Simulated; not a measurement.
**Molecular dynamics of Cl₃GeHO**

Input:

```yaml
crystal:
  periodic: [false, false, false]
  atoms:
    - { symbol: Ge, position_ang: [-0.018799, -0.032419, -0.01932] }
    - { symbol: O, position_ang: [0.038702, -0.088361, 1.751312] }
    - { symbol: H, position_ang: [-0.863469, -0.131707, 2.126112] }
    - { symbol: Cl, position_ang: [2.023172, 0.009202, -0.660773] }
    - { symbol: Cl, position_ang: [-1.059892, 1.725074, -0.715154] }
    - { symbol: Cl, position_ang: [-1.026914, -1.763189, -0.822978] }
basis:
  gaussian: { orbitals: def2-SVP }
hamiltonian:
  xc: pbe
md:
  timestep: 0.5
  n_steps: 100
  ensemble: nvt_langevin
  temperature: 50.0
  initial_velocities: maxwell_boltzmann
  seed: 325875
  friction: 0.001
```

Run as:

```bash
$ dft run input.yaml --threads 2 --pin off --max-ram 3072MiB --backend cpu --events-out ev --progress --plain --runs-dir out
```

It starts from a relaxed structure.

Output, in part (one step line in 4, the closing report, with atoms numbered from 0):

```
md step     0: t =     0.00 fs  T =    41.7 K  F+E_penalty+E_count = -96107.14060045 eV  E_kin = 0.032315 eV  (26 SCF iters)
md step     4: t =     2.00 fs  T =    36.9 K  F+E_penalty+E_count = -96107.13903898 eV  E_kin = 0.028590 eV  (26 SCF iters)
md step     8: t =     4.00 fs  T =    35.3 K  F+E_penalty+E_count = -96107.13664895 eV  E_kin = 0.027398 eV  (25 SCF iters)
md step    12: t =     6.00 fs  T =    30.7 K  F+E_penalty+E_count = -96107.13358245 eV  E_kin = 0.023828 eV  (26 SCF iters)
md step    16: t =     8.00 fs  T =    26.1 K  F+E_penalty+E_count = -96107.13133552 eV  E_kin = 0.020272 eV  (26 SCF iters)
md step    20: t =    10.00 fs  T =    24.6 K  F+E_penalty+E_count = -96107.13039984 eV  E_kin = 0.019074 eV  (28 SCF iters)
md step    24: t =    12.00 fs  T =    24.1 K  F+E_penalty+E_count = -96107.13035540 eV  E_kin = 0.018673 eV  (26 SCF iters)
md step    28: t =    14.00 fs  T =    25.6 K  F+E_penalty+E_count = -96107.13135832 eV  E_kin = 0.019834 eV  (26 SCF iters)
md step    32: t =    16.00 fs  T =    28.0 K  F+E_penalty+E_count = -96107.13192408 eV  E_kin = 0.021685 eV  (26 SCF iters)
md step    36: t =    18.00 fs  T =    26.1 K  F+E_penalty+E_count = -96107.13222357 eV  E_kin = 0.020212 eV  (26 SCF iters)
md step    40: t =    20.00 fs  T =    24.8 K  F+E_penalty+E_count = -96107.13120253 eV  E_kin = 0.019228 eV  (26 SCF iters)
md step    44: t =    22.00 fs  T =    22.5 K  F+E_penalty+E_count = -96107.12977170 eV  E_kin = 0.017470 eV  (26 SCF iters)
md step    48: t =    24.00 fs  T =    20.0 K  F+E_penalty+E_count = -96107.12781695 eV  E_kin = 0.015541 eV  (22 SCF iters)
md step    52: t =    26.00 fs  T =    18.1 K  F+E_penalty+E_count = -96107.12640577 eV  E_kin = 0.014063 eV  (21 SCF iters)
md step    56: t =    28.00 fs  T =    19.8 K  F+E_penalty+E_count = -96107.12601560 eV  E_kin = 0.015337 eV  (22 SCF iters)
md step    60: t =    30.00 fs  T =    19.5 K  F+E_penalty+E_count = -96107.12667524 eV  E_kin = 0.015089 eV  (22 SCF iters)
md step    64: t =    32.00 fs  T =    22.9 K  F+E_penalty+E_count = -96107.12876487 eV  E_kin = 0.017786 eV  (22 SCF iters)
md step    68: t =    34.00 fs  T =    25.2 K  F+E_penalty+E_count = -96107.13096774 eV  E_kin = 0.019575 eV  (22 SCF iters)
md step    72: t =    36.00 fs  T =    26.5 K  F+E_penalty+E_count = -96107.13246582 eV  E_kin = 0.020590 eV  (22 SCF iters)
md step    76: t =    38.00 fs  T =    28.7 K  F+E_penalty+E_count = -96107.13242650 eV  E_kin = 0.022226 eV  (22 SCF iters)
md step    80: t =    40.00 fs  T =    26.5 K  F+E_penalty+E_count = -96107.13081693 eV  E_kin = 0.020515 eV  (22 SCF iters)
md step    84: t =    42.00 fs  T =    24.0 K  F+E_penalty+E_count = -96107.12855122 eV  E_kin = 0.018588 eV  (22 SCF iters)
md step    88: t =    44.00 fs  T =    20.8 K  F+E_penalty+E_count = -96107.12582741 eV  E_kin = 0.016138 eV  (22 SCF iters)
md step    92: t =    46.00 fs  T =    18.2 K  F+E_penalty+E_count = -96107.12471482 eV  E_kin = 0.014130 eV  (23 SCF iters)
md step    96: t =    48.00 fs  T =    17.7 K  F+E_penalty+E_count = -96107.12436945 eV  E_kin = 0.013728 eV  (23 SCF iters)
md step   100: t =    50.00 fs  T =    16.7 K  F+E_penalty+E_count = -96107.12518015 eV  E_kin = 0.012979 eV  (28 SCF iters)
Total energy: -96107.12520859 eV, -3531.8717076663 hartree
Atom 0 at    -0.016551    -0.054101    -0.023968 Å, force    -0.337502     0.450793     0.191213 eV/Å
Atom 1 at    -0.018324    -0.093910     1.751051 Å, force     0.036565    -0.073556    -0.002455 eV/Å
Atom 2 at    -0.799268     0.356026     2.133949 Å, force     0.034696    -0.042203    -0.155323 eV/Å
Atom 3 at     2.020130     0.016001    -0.641848 Å, force     0.213964    -0.083863    -0.059935 eV/Å
Atom 4 at    -1.037193     1.744306    -0.693323 Å, force     0.051042    -0.131531     0.038467 eV/Å
Atom 5 at    -1.026888    -1.739635    -0.887543 Å, force     0.001235    -0.119640    -0.011966 eV/Å
Dipole moment:    -0.207584     0.079706     0.193812 e Å
```

The run went to its last step. The mean temperature of the second half is 56 % below the set value. A run of 0.05 ps of so small a system gives no equilibrium averages.

The same pairs are bonded in the first frame and the last. Pairs count as bonded within 1.25 times the sum of covalent radii (0.12 Å more for H–H).

Last frame:

```xyz
6
Properties=species:S:1:pos:R:3
Ge -0.017 -0.054 -0.024
O -0.018 -0.094 1.751
H -0.799 0.356 2.134
Cl 2.020 0.016 -0.642
Cl -1.037 1.744 -0.693
Cl -1.027 -1.740 -0.887
```

The run took 3 min on 2 threads of Arm Neoverse V1, with other jobs on the host, peak memory 0.16 GiB.
